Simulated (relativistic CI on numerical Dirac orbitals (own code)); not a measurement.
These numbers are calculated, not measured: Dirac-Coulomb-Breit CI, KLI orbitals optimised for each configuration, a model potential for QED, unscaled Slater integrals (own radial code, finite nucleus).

The strongest absorption lines from the ground level of an ion, among the configurations computed and to levels below about 4130 eV (vacuum wavelength in nm, gf): 0.85223 (0.0029), 0.85524 (0.0031), 1.1900 (1.6), 1.2109 (0.012), 1.2153 (1.8), 1.2492 (0.013), 1.2812 (0.002), 1.2879 (0.43).

Problem. Which ion is it?
A. Hs84+
B. Hs86+
C. Md77+
D. Mc91+

Solution. A. Hs84+ has 24 electrons and the ground level 3s²3p⁶3d⁶ ³F4; the strongest line goes to 3s²3p⁵3d⁷ ³F°4. The pattern of lines fixes the number of electrons, and along that sequence the line energies rise steadily with the charge (about as its square where n changes within one kind of shell, about linearly where n is kept but much faster in heavy ions where fine structure, which grows about as Z⁴, sets the gap, and irregularly where shells cross), which fixes Z. Configurations outside the model, such as inner-shell arrays, can give stronger lines. At this charge energies of transitions that change n are usually good to better than 1 %, and those within a shell (Δn = 0) to a few per cent.

LS names give the leading component of a level, which can be under half, so a name can repeat, a term be missing and a line seem to break the LS rules.

Timing: the run behind this needed 1.4 s of wall time on one thread (processor not recorded).
